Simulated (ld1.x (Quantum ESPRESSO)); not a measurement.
**Configuration tests for As (Z = 33) (ultrasoft)**

As (Z = 33), ultrasoft, made with ld1.x (Quantum ESPRESSO) 7.5 (PBE, scalar-relativistic). Core [Ne] 3s2, reference 3p6 3d10 4s1.5 4p3.5. Waves: 4s (bound): rcut 1.75, rcutus 1.85 bohr; 4s channel at -0.55 Ry: rcut 1.75, rcutus 1.85 bohr; 3p (bound): rcut 0.85, rcutus 1.05 bohr; 4p (bound): rcut 0.85, rcutus 1.05 bohr; 3d (bound): rcut 0.50, rcutus 0.60 bohr; 3d channel at -2.1 Ry: rcut 0.50, rcutus 0.60 bohr. Local part: all-electron potential smoothed inside 1.40 bohr (lloc = -2). Core correction: Bessel-smoothed model core inside 0.40 bohr. Augmentation charge: PSQ, inside the norm-conserving radii.

Energies are relative to the spin-unpolarised reference configuration 3p6 3d10 4s1.5 4p3.5; without spin polarisation the order of configurations can differ from experiment. Not all tests gave a result: test run stopped at test 5 of 7 (negative rho), 1 before it not solved. Left out of the table: 3p6 3d10 4s2 4p1 (pseudo-atom not self-consistent, printed error -3242 eV).

```json
{"valence configuration": "3p6 3d10 4s2 4p3", "charge": "0", "ΔE all-electron (eV)": "-4.679", "error AE − PS (meV)": "-3.0"}
{"valence configuration": "3p6 3d10 4s2 4p2", "charge": "+1", "ΔE all-electron (eV)": "4.470", "error AE − PS (meV)": "-9.3"}
{"valence configuration": "3p6 3d10 4s2 4p3.3", "charge": "-0.3", "ΔE all-electron (eV)": "-5.913", "error AE − PS (meV)": "-2.4"}
```

Levels in the configuration 3p6 3d10 4s2 4p3:

```
level  all-electron (eV)  pseudo (eV)
   3p           -133.678     -133.696
   3d            -40.646      -40.646
   4s            -14.494      -14.483
   4p             -5.195       -5.197
```

Timing: the calculation behind this took 3.4 s of wall time on one thread (processor not recorded).
